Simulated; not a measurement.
Computed with an electronic-structure code on PBE0-D4/def2-TZVP structures; ΔE is electronic, products minus reactants. CCSD(T)/CBS is the MP2 limit (def2-TZVPP, def2-QZVPP) plus CCSD(T) − MP2 in def2-TZVPP, frozen cores. DFT in def2-TZVPP. Each species was taken in one conformer, which may not be the lowest.

`F[SiH](Cl)O[SiH3]` + `BC(=C)O` → `B[SiH](Cl)O[SiH3]` + `C=C(O)F`  (formal exchange of groups at the Si–F bond)

`F[SiH](Cl)O[SiH3]`:

```xyz
9

F     1.709    1.047    1.529
Si    1.285   -0.301    0.812
Cl    2.461   -0.505   -0.837
O    -0.261   -0.222    0.392
Si   -1.419    0.250   -0.679
H     1.512   -1.417    1.736
H    -2.681   -0.422   -0.291
H    -1.583    1.723   -0.612
H    -1.022   -0.153   -2.049
```

`BC(=C)O`:

Cartesian coordinates in Å:
```
B -1.214 0.285 0.250
C 0.207 -0.033 -0.232
C 1.164 -0.348 0.658
O 0.532 -0.005 -1.557
H -1.463 0.252 1.415
H -2.072 0.566 -0.542
H 2.180 -0.579 0.355
H 0.919 -0.373 1.710
H -0.252 0.234 -2.057
```

`B[SiH](Cl)O[SiH3]`:

```xyz
11

B     2.127    0.701   -1.136
Si    0.503    0.859    0.015
Cl   -0.708    1.937   -1.283
O    -0.194   -0.567    0.371
Si   -1.576   -1.314    0.848
H     2.238   -0.208   -1.903
H     2.953    1.563   -1.145
H     0.599    1.663    1.257
H    -2.158   -0.611    2.020
H    -2.558   -1.317   -0.264
H    -1.228   -2.706    1.220
```

`C=C(O)F`:

Cartesian coordinates in Å:
```
C -0.831 0.569 0.348
C 0.213 -0.177 0.038
O 0.760 -0.308 -1.172
F 0.859 -0.911 0.951
H -1.184 0.597 1.366
H -1.322 1.145 -0.419
H 1.505 -0.915 -1.113
```

```tsv
species	r2SCANh-D4 energy (Eh)
`F[SiH](Cl)O[SiH3]`	-1216.81452
`BC(=C)O`	-179.20509
`B[SiH](Cl)O[SiH3]`	-1142.89301
`C=C(O)F`	-253.02941
```

(1) Work out ΔE.

Largest T1 diagnostic among the species: 0.013.

Results:

(1) ΔE = (-1142.89301) + (-253.02941) − (-1216.81452) − (-179.20509) = 0.09719 Eh = +255.2 kJ/mol. CCSD(T)/CBS gives +268.2 kJ/mol.

From PBE to PBE0 (25 % exact exchange), in def2-TZVPP and without D4, ΔE moves by +4.5 kJ/mol. Leaving LDA and LC-ωPBE aside and taking each functional with its dispersion term where it has one, the values, not all of them listed here, spread over 24.3 kJ/mol, from PBE-D4 to B2PLYP. At CCSD(T), def2-SVP lies −31.8 kJ/mol from the extrapolated value and def2-TZVPP −5.5 kJ/mol.

Wall times of runs on species here (7 to 11 atoms): PBE-D4/def2-TZVPP single point (4 runs), 1.6 to 13 s each; PBE0-D4/def2-TZVPP single point (4 runs), 1.8 to 15 s each; CCSD(T)/def2-SVP single point (4 runs), 1.6 to 16 s each; MP2/def2-QZVPP single point (4 runs), 11 to 74 s each; PBE0-D4/def2-TZVP relaxation (4 runs), 14 s to 2.1 min each; PBE0-D4/def2-TZVP vibrational analysis (4 runs), 56 s to 6.5 min each. They ran on 2 to 4 threads of Arm Neoverse V2 or Intel Xeon at 2.5 GHz. The hosts were shared, so the times are rough. The program was a development build.
